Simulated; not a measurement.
`Cc1cc(-c2sc(-c3sc(N(C)C)cc3C)cc2C)sc1C#N`, relaxed as a singlet with RKS r2SCAN-D4/def2-SVP, starting from the GFN2-xTB geometry. Force threshold 0.03 eV/Å.

Single mean-field runs in def2-SVP are fitted with def2-universal-jkfit.

Start:

```xyz
41

C    -1.752    4.772    4.251
C    -0.992    4.526    2.992
C    -0.770    3.258    2.442
C    -0.063    3.266    1.257
C     0.269    2.131    0.471
S    -0.275    0.558    1.009
C     0.419   -0.219   -0.384
C     0.300   -1.612   -0.623
S     0.973   -2.266   -2.110
C     0.426   -3.868   -1.710
N     0.706   -4.925   -2.528
C    -0.045   -6.145   -2.329
C     1.153   -4.651   -3.872
C    -0.234   -3.870   -0.506
C    -0.306   -2.609    0.113
C    -0.984   -2.400    1.425
C     1.040    0.713   -1.188
C     0.959    2.032   -0.725
C     1.548    3.187   -1.459
S     0.361    4.892    0.805
C    -0.436    5.527    2.220
C    -0.469    6.895    2.468
N    -0.511    8.023    2.691
H    -2.785    4.448    4.129
H    -1.317    4.203    5.071
H    -1.742    5.829    4.508
H    -1.121    2.348    2.896
H    -1.115   -6.006   -2.522
H     0.086   -6.494   -1.306
H     0.339   -6.907   -3.004
H     1.559   -5.565   -4.302
H     0.344   -4.282   -4.514
H     1.942   -3.900   -3.842
H    -0.669   -4.748   -0.066
H    -1.820   -1.709    1.320
H    -1.356   -3.347    1.805
H    -0.294   -1.974    2.153
H     1.540    0.435   -2.100
H     0.771    3.892   -1.757
H     2.064    2.837   -2.349
H     2.257    3.725   -0.829
```

| step | energy (eV) | largest force component (eV/Å) | SCF passes |
| --- | --- | --- | --- |
| 1 | -54404.6024 | 2.319 | 23 |
| 2 | -54404.7683 | 0.301 | 22 |
| 3 | -54404.7818 | 0.097 | 22 |
| 4 | -54404.7844 | 0.081 | 22 |
| 5 | -54404.7862 | 0.045 | 23 |
| 6 | -54404.7874 | 0.026 | 23 |
| 7 | -54404.7881 | 0.037 | 22 |
| 8 | -54404.7884 | 0.027 | 23 |

Force components are those of the run's own axes.

End:

```xyz
41

C    -1.722    4.842    4.323
C    -0.994    4.576    3.043
C    -0.835    3.301    2.458
C    -0.119    3.293    1.260
C     0.192    2.157    0.438
S    -0.396    0.583    0.935
C     0.324   -0.213   -0.443
C     0.207   -1.622   -0.677
S     0.897   -2.273   -2.162
C     0.401   -3.897   -1.754
N     0.706   -4.946   -2.577
C     0.113   -6.230   -2.271
C     1.162   -4.685   -3.924
C    -0.282   -3.914   -0.542
C    -0.386   -2.639    0.073
C    -1.076   -2.434    1.388
C     0.981    0.730   -1.233
C     0.916    2.058   -0.757
C     1.561    3.209   -1.467
S     0.367    4.919    0.841
C    -0.389    5.571    2.273
C    -0.345    6.952    2.542
N    -0.313    8.099    2.771
H    -2.780    4.544    4.240
H    -1.284    4.263    5.151
H    -1.687    5.908    4.590
H    -1.235    2.387    2.905
H    -0.989   -6.232   -2.398
H     0.338   -6.516   -1.231
H     0.545   -6.993   -2.933
H     1.535   -5.617   -4.368
H     0.366   -4.273   -4.577
H     1.997   -3.964   -3.908
H    -0.702   -4.818   -0.100
H    -1.952   -1.771    1.290
H    -1.423   -3.394    1.795
H    -0.407   -1.971    2.132
H     1.510    0.458   -2.150
H     0.819    3.963   -1.782
H     2.088    2.860   -2.366
H     2.293    3.728   -0.825
```

By distances, no bond broke or formed. The bond that changes most is C22–N23, from 1.15 to 1.17 Å (atoms count from 1).

The force fell under the threshold at step 6, but the optimiser went on. No frequencies were taken in this run, so the end may be a saddle point.

Hardware: 2 threads of AMD EPYC 7R13 on a shared host and a share (18 GiB) of an NVIDIA H100 80GB HBM3. Wall time 33 s.
